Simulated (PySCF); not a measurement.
Here is a job for PySCF on triplet HCN with its C–N bond stretched to 1.8 times its length. The questions are about the first SCF solution, before any restart from the stability analysis.
```python
from pyscf import gto, scf, dft

mol = gto.Mole()
mol.atom = '''
    C    -0.45270886    0.35757152   -0.08821317
    N     1.40822688   -0.75389491    0.20563580
    H    -1.35175721   -0.32606026    0.00402514
'''
mol.basis = 'def2-svp'
mol.spin = 2
mol.verbose = 5
mol.build()

mf = dft.UKS(mol)
mf.xc = 'b3lyp'
mf.kernel()
mo_i, mo_e, stable_i, stable_e = mf.stability(internal=True, external=False, return_status=True, nroots=6, tol=1e-6)
print('internally stable:', stable_i, ' externally stable:', stable_e)
if not stable_i:
    umf = mf.copy()
    umf.scf_summary = {}
    umf.kernel(umf.make_rdm1(mo_i, mf.mo_occ))
```

Question: Give the HOMO energy at the level B3LYP/def2-SVP (PySCF).

Answer: -7.25 eV

Question: What Mulliken (on the basis functions themselves) charges in atom order does B3LYP/def2-SVP give?

Answer: C1 0.00, N2 -0.07, H3 0.08

Question: Predict the dipole moment from B3LYP/def2-SVP.

Answer: 1.84 D

Question: Predict the <S^2> from B3LYP/def2-SVP.

Answer: 2.339

These values belong to the first SCF solution, which isn't the lowest: the stability analysis finds it internally unstable, and the restart converges on a lower state (-93.0180 against -93.0126 hartree) with an <S^2> of 2.745.
